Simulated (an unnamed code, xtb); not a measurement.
## Ranking isomers of CH2BFS

4 gas-phase structures of CH2BFS, found in a search over its isomers (lower ones may exist). Each was relaxed with GFN2-xTB; where two conformers were screened, the lower at r2SCAN-D4/def2-SVP is listed:

A. `F[C@@H]1BS1`, a singlet
B. `FB1CS1`, a singlet
C. `FCB=S`, a singlet
D. `FBC=S`, a singlet

Problem. Make a reasoned guess at their ranking by r2SCAN-D4/def2-SVP single-point energy.

Solution. Calculated order at r2SCAN-D4/def2-SVP: B (0.000), D (1.156), C (1.193), A (2.067) eV. Less than 1 kcal/mol parts D and C, so the order within that pair means little.

Energies above the lowest of each column, in eV; the last columns are at B3LYP-D3(BJ)/def2-SVP geometries and were run for some of them only (a dash: not run or not comparable):

```tsv
structure	GFN2-xTB	HF/STO-3G	r2SCAN-D4/def2-SVP	B3LYP-D3(BJ)/def2-SVP	CCSD(T)/def2-TZVPP
B	0.000	0.000	0.000	0.000	0.000
D	0.689	1.252	1.156	0.908	0.833
C	0.614	1.079	1.193	1.068	1.058
A	1.123	1.874	2.067	–	–
```

Every level run on B puts it lowest or level with the lowest. Flexible structures stand in one conformer each, not always the lowest. Frequencies (B3LYP-D3(BJ)/def2-SVP) were run for B, C, D alone.

Over these structures GFN2-xTB departs from r2SCAN-D4/def2-SVP by 0.264 eV on average once a common shift is removed. The r2SCAN-D4/def2-SVP energy: about 0.98 s on a shared host. (unnamed code, xtb 6.7.1.)
